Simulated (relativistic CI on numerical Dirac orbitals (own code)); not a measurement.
Radial parameters of Lr¹⁷⁺

Computed by Dirac-Coulomb-Breit CI, separate exchange-only KLI orbitals for each configuration, model QED (radiative potential, 1s self-energy scaled to tabulated hydrogen-like ionisation energies), unscaled Slater integrals (own radial code, finite nucleus).

Slater integrals F^k, G^k are unscaled and averaged over j, outside the closed core [Xe] 4f14 5d10; ζ comes from projecting the Hamiltonian with its Breit term on Σ l·s of the shell.

- 5f6 6s2: F^2(5f,5f) = 131010, F^4(5f,5f) = 88459, F^6(5f,5f) = 66180, ζ(5f) = 8048.6 cm⁻¹; <r>(5f) = 0.7835, <r^2>(5f) = 0.7002 (bohr units).
- 5f5 6s2 6p: F^2(5f,5f) = 131900, F^4(5f,5f) = 89102, F^6(5f,5f) = 66687, ζ(5f) = 8340.8, F^2(5f,6p) = 86556, G^2(5f,6p) = 41070, G^4(5f,6p) = 33973, ζ(6p) = 196060 cm⁻¹; <r>(5f) = 0.778, <r^2>(5f) = 0.6903, <r>(6p) = 1.136, <r^2>(6p) = 1.434 (bohr units).
- 5f7 6s: F^2(5f,5f) = 130460, F^4(5f,5f) = 88064, F^6(5f,5f) = 65870, ζ(5f) = 7910.1, G^3(5f,6s) = 54803 cm⁻¹; <r>(5f) = 0.787, <r^2>(5f) = 0.7065, <r>(6s) = 1.015, <r^2>(6s) = 1.141 (bohr units).

Averages of the first 5 configurations, taken without configuration mixing, which lowers the lowest level and can move excited configurations by several eV; other configurations of the list can lie among them:

```csv
Configuration,Parity,States,Average energy above the lowest level (eV)
5f6 6s2,even,3003,18.5
5f5 6s2 6p,even,12012,41.5
5f7 6s,odd,6864,51.1
5f5 6s2 7s,odd,4004,145.0
5f5 6s2 8s,odd,4004,219.6
```

Run time: the calculation behind this took 1.3 s (wall time) on one thread (processor not recorded).
